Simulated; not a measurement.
Cost and result for the atomization energy of C3H8BNO (`BNCOC=C`) (14 atoms, 13 bonds).

```csv
atom,x (Å),y (Å),z (Å)
B1,-0.889,-1.611,1.993
N2,0.165,-1.234,1.171
C3,0.224,-0.052,0.383
O4,0.121,-0.412,-0.983
C5,0.207,0.593,-1.873
C6,0.342,1.894,-1.632
H7,-1.835,-0.884,2.083
H8,-0.810,-2.642,2.593
H9,0.968,-1.835,1.066
H10,1.171,0.482,0.530
H11,-0.606,0.604,0.662
H12,0.149,0.203,-2.883
H13,0.396,2.572,-2.472
H14,0.396,2.322,-0.640
```

The species carries charge 0 and has multiplicity 1. The geometry is a stationary point of PBE0-D4/def2-TZVP. It is one conformer, not always the lowest. Program: an electronic-structure code. All runs use 4 threads of an Intel Xeon Platinum 8488C on a shared host. Times are those of one run each, without the atoms' runs, and a repeat can differ threefold. Electronic energies, without spin–orbit coupling; frozen cores. CCSD(T)/CBS adds CCSD(T) − MP2 in def2-TZVPP to the MP2 limit, and its time is that of the two runs behind it. T1 = 0.013. B3LYP takes the VWN-RPA correlation (the form of Gaussian; ORCA's B3LYP/G).

CCSD(T)/CBS is a level of theory with its own doubt, some kJ/mol a heavy atom from the limit and from the frozen cores, so smaller differences don't rank the functionals.

```tsv
level	functions	wall time
PBE-D4/def2-TZVPP (with forces)	298	2.4 s
PBE0-D4/def2-TZVPP	298	2.5 s
r2SCAN-D4/def2-TZVPP (with forces)	298	3.6 s
B3LYP-D4/def2-TZVPP (with forces)	298	4 s
B2PLYP/def2-TZVPP	298	5.5 s
ωB97X-V/def2-TZVPP	298	6 s
ωB97M-V/def2-TZVPP (with forces)	298	8.5 s
MP2/def2-QZVPP	582	30 s
CCSD(T)/def2-TZVPP	298	7.6 min
CCSD(T)/CBS(def2)	–	8.1 min
```

Q: What atomization energy does each give, and how far from CCSD(T)/CBS? (Estimate.)

A: the program gave:
```json
{"level": "PBE-D4/def2-TZVPP (with forces)", "atomization (kcal/mol)": "1368.1", "difference from CCSD(T)/CBS": "40.8", "per bond": "3.1"}
{"level": "PBE0-D4/def2-TZVPP", "atomization (kcal/mol)": "1339.9", "difference from CCSD(T)/CBS": "12.6", "per bond": "1.0"}
{"level": "r2SCAN-D4/def2-TZVPP (with forces)", "atomization (kcal/mol)": "1335.0", "difference from CCSD(T)/CBS": "7.7", "per bond": "0.6"}
{"level": "B3LYP-D4/def2-TZVPP (with forces)", "atomization (kcal/mol)": "1336.9", "difference from CCSD(T)/CBS": "9.6", "per bond": "0.7"}
{"level": "B2PLYP/def2-TZVPP", "atomization (kcal/mol)": "1321.4", "difference from CCSD(T)/CBS": "-5.9", "per bond": "-0.5"}
{"level": "ωB97X-V/def2-TZVPP", "atomization (kcal/mol)": "1333.6", "difference from CCSD(T)/CBS": "6.3", "per bond": "0.5"}
{"level": "ωB97M-V/def2-TZVPP (with forces)", "atomization (kcal/mol)": "1337.1", "difference from CCSD(T)/CBS": "9.8", "per bond": "0.8"}
{"level": "MP2/def2-QZVPP", "atomization (kcal/mol)": "1337.0", "difference from CCSD(T)/CBS": "9.7", "per bond": "0.7"}
{"level": "CCSD(T)/def2-TZVPP", "atomization (kcal/mol)": "1294.3", "difference from CCSD(T)/CBS": "-33.0", "per bond": "-2.5"}
{"level": "CCSD(T)/CBS(def2)", "atomization (kcal/mol)": "1327.3", "difference from CCSD(T)/CBS": "0.0", "per bond": "0.0"}
```

From PBE to PBE0 (25 % exact exchange), in def2-TZVPP and without D4, the atomization energy moves by −27.3 kcal/mol: exact exchange takes away binding that semilocal exchange gives to molecules. The D4 term adds +9.3 kcal/mol with B3LYP and +4.9 kcal/mol with PBE0; it sums over pairs of atoms, weighted by their polarisabilities, and B3LYP, whose exchange is more repulsive, gets the larger term. In def2-TZVPP, CCSD(T) changes the Hartree–Fock value by +330.0 kcal/mol (the triples alone add +20.7 kcal/mol) and MP2 changes it by +353.3 kcal/mol; breaking electron pairs costs correlation energy, which Hartree–Fock lacks.
